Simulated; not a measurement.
## Worked example: CHF3O + SnH(CH3)2(SiH3) → SiH3(CF3) + SnH(CH3)2(OH)

Species: CHF3O `OC(F)(F)F`, singlet; SnH(CH3)2(SiH3), singlet; SiH3(CF3), singlet; SnH(CH3)2(OH), singlet. The partners trade OH for SiH3: C–OH and Sn–SiH3 bonds give way to C–SiH3 and Sn–OH.

Shapes, held fixed at every level: PBE0-D4/def2-TZVP. Flexible molecules stand in one conformer, not always the lowest. Programs: an electronic-structure code. Electronic energies: no zero-point or thermal term.

At CCSD(T)/def2-TZVPP; 1 Eh = 2625.50 kJ/mol:

```
        species  energy (Eh)
          CHF3O  -413.014499
SnH(CH3)2(SiH3)  -584.785167
      SiH3(CF3)  -628.106956
  SnH(CH3)2(OH)  -369.687058
```

Question: Work out ΔE of the reaction at this level.

Answer: 
1. Products less reactants: (-628.106956) + (-369.687058) − [(-413.014499) + (-584.785167)] = 0.005652 Eh = +14.8 kJ/mol.

Other levels give +5.9 (B3LYP-D4/def2-TZVPP) to +19.8 kJ/mol (HF/def2-TZVPP). No measured value is set beside it here. For atoms past krypton def2 sets carry core potentials with scalar relativity. Outer-core shells of Sn are correlated, in sets that cover them unevenly.

Run times: 23 timed runs behind this (inputs of 6 to 14 atoms) took 1.4 s to 4.9 min of wall time each (median 4.2 s), on 2 to 4 threads of various AMD EPYC and Arm Neoverse processors (where recorded), plus one NVIDIA H100 GPU for 5 of the runs. Some hosts and some GPUs were shared, so the times are rough. The program was a development build.
